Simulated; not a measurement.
Values are calculated unless marked as measured or tabulated.
Species: Dy2+. Configuration: [Xe] 4f9 6s1 (not the ground configuration). Code: a radial shooting solver on a logarithmic mesh with Libxc functionals. Model: scalar-relativistic Kohn-Sham, PBE, spin-polarised, spherical densities, finite nucleus; open shells are filled with parallel spins first (spin-orbit coupling, left out, can overturn this in heavy ions); Fermi nuclear charge, rms radius 5.2218 fm.

X-ray form factor f0, the Fourier transform of the density (f0(0) = 64):

sin(theta)/lambda (1/angstrom),f0 (electrons)
0.05,63.178
0.1,60.992
0.15,58.013
0.2,54.701
0.25,51.319
0.3,48.020
0.4,42.031
0.5,37.037
0.6,32.894
0.8,26.399
1,21.763
1.25,18.022
1.5,15.642
2,12.097

Timing: the calculation behind this needed 0.36 s on one thread (processor not recorded).
